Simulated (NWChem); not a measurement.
|  | SMILES | formula | geometry optimised at |
|---|---|---|---|
| A | IBOC | CH4BIO | PBE0/def2-SVP |
| B | [CH3][Zn][Cl] | CH3ClZn | PBE0/def2-SVP |
| C | [SiH3][CdH] | CdSiH4 | PBE0/def2-SVP |
| D | FC1=C(F)OCO1 | C3H2F2O2 | PBE0/def2-SVP |

Rank by dipole moment, lowest first, as NWChem gives it at revPBE/def2-SVP; def2 core potentials past Kr. Flexible species stand in one conformer each, which need not be the lowest.

C (0.26 D), D (1.39 D), B (2.40 D), A (2.96 D)
